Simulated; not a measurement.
Consider the ligand exchange at the Sn–O bond: `FC[O][SnH3]` + `N=C=O` → `O=C=[N][SnH3]` + `OCF`.

Program: an electronic-structure code. Geometries: PBE0-D4/def2-TZVP. ΔE: electronic, gas phase. CBS: MP2 limit from def2 TZ/QZ plus the TZ coupled-cluster correction, frozen cores. This one scheme is used for every species. DFT in def2-TZVPP. HSE06 is defined as in plane-wave codes. def2 core potentials past Kr. For Sn outer-core shells are correlated without core-valence functions, which leaves a few kJ/mol of doubt a bond. One conformer a species, not always the lowest.

```json
{"level": "LDA (SPW92)", "ΔE (kcal/mol)": "-3.9", "difference from CCSD(T)/CBS": "1.8"}
{"level": "PBE-D4", "ΔE (kcal/mol)": "-4.1", "difference from CCSD(T)/CBS": "1.6"}
{"level": "PBE0-D4", "ΔE (kcal/mol)": "-6.1", "difference from CCSD(T)/CBS": "-0.4"}
{"level": "r2SCANh-D4", "ΔE (kcal/mol)": "-5.0", "difference from CCSD(T)/CBS": "0.7"}
{"level": "BHLYP-D4", "ΔE (kcal/mol)": "-6.7", "difference from CCSD(T)/CBS": "-1.0"}
{"level": "B2PLYP", "ΔE (kcal/mol)": "-5.8", "difference from CCSD(T)/CBS": "-0.1"}
{"level": "r2SCAN", "ΔE (kcal/mol)": "-4.3", "difference from CCSD(T)/CBS": "1.4"}
{"level": "PBE0", "ΔE (kcal/mol)": "-6.3", "difference from CCSD(T)/CBS": "-0.6"}
{"level": "r2SCANh", "ΔE (kcal/mol)": "-5.0", "difference from CCSD(T)/CBS": "0.7"}
{"level": "HSE06", "ΔE (kcal/mol)": "-6.3", "difference from CCSD(T)/CBS": "-0.6"}
{"level": "BHLYP", "ΔE (kcal/mol)": "-7.0", "difference from CCSD(T)/CBS": "-1.3"}
{"level": "HF/def2-SVP", "ΔE (kcal/mol)": "-9.1", "difference from CCSD(T)/CBS": "-3.4"}
{"level": "MP2/def2-TZVPP", "ΔE (kcal/mol)": "-7.1", "difference from CCSD(T)/CBS": "-1.4"}
{"level": "SCS-MP2/def2-TZVPP", "ΔE (kcal/mol)": "-7.1", "difference from CCSD(T)/CBS": "-1.4"}
{"level": "CCSD/def2-TZVPP", "ΔE (kcal/mol)": "-7.1", "difference from CCSD(T)/CBS": "-1.4"}
{"level": "HF/CBS(def2)", "ΔE (kcal/mol)": "-9.3", "difference from CCSD(T)/CBS": "-3.6"}
{"level": "CCSD(T)/CBS", "ΔE (kcal/mol)": "-5.7", "difference from CCSD(T)/CBS": "0"}
```

Largest T1 diagnostic among the species: 0.018.

Leaving LDA and LC-ωPBE aside and taking each functional with its dispersion term where it has one, the values, not all of them listed here, spread over 4.1 kcal/mol, from PBE-QIDH to BLYP-D4. From r2SCAN to r2SCAN0 (25 % exact exchange), in def2-TZVPP and without D4, ΔE moves by −1.8 kcal/mol.

CCSD(T)/CBS has its own doubt, a few kJ/mol and more with outer-core shells, so smaller differences from it don't rank the levels.

Wall-clock times of runs on species here (4 to 9 atoms): BLYP-D4/def2-TZVPP single point (4 runs), 0.75 to 1.6 s each on 2 to 4 threads; PBE0-D4/def2-TZVPP single point (4 runs), 0.9 to 1.4 s each on 2 to 4 threads; CCSD(T)/def2-SVP single point (4 runs), 0.55 to 5.5 s each on 2 to 4 threads; LC-wPBE/def2-TZVPP single point (2 runs), 1.3 to 2 s each on 4 threads; PBE0-D4/def2-TZVP relaxation (4 runs), 6.5 to 42 s each on 2 to 4 threads; PBE0-D4/def2-TZVP vibrational analysis (4 runs), 16 to 99 s each on 2 to 4 threads. They ran on Arm Neoverse V2 or Intel Xeon Platinum 8488C (where recorded). Some hosts were shared with other jobs. The program was a development build.
